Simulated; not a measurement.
All-electron atom: Sr35+ in 1s1 2s2 (not the ground configuration).

Calculated with a radial shooting solver on a logarithmic mesh with Libxc functionals: Dirac Kohn-Sham, revPBE, spin-unpolarised, spherical densities, point nucleus.

Energy parts (eV):
| part | energy |
|---|---|
| total | -29495.196 |
| kinetic | 30786.314 |
| electron-nucleus | -60889.189 |
| Hartree | 1085.182 |
| exchange-correlation | -477.503 |

Orbitals (lengths in bohr, moments of r in powers of bohr; r(max) is where P^2 peaks):
| orbital | occ. | eigenvalue (eV) | r(max) |
|---|---|---|---|
| 1s1/2 | 1 | -19295.70 | 0.02532 |
| 2s1/2 | 2 | -4618.257 | 0.1363 |
| 2p1/2 | 0 | -4557.756 | 0.1044 |
| 2p3/2 | 0 | -4467.045 | 0.1075 |
| 3s1/2 | 0 | -1990.024 | 0.3479 |
| 3d3/2 | 0 | -1923.700 | 0.2466 |
| 3d5/2 | 0 | -1915.834 | 0.2482 |

The highest occupied level is 2s1/2 at -4618.3 eV. The density falls to 0.001 e/bohr^3 at r = 0.52 bohr. Summed over all electrons, <r^2> = 0.05977 bohr^2, which gives a Langevin (diamagnetic) susceptibility term of -0.0473 x 10^-6 cm^3/mol.

Cost: the calculation behind this took 0.04 s (wall time) on one thread (processor not recorded).
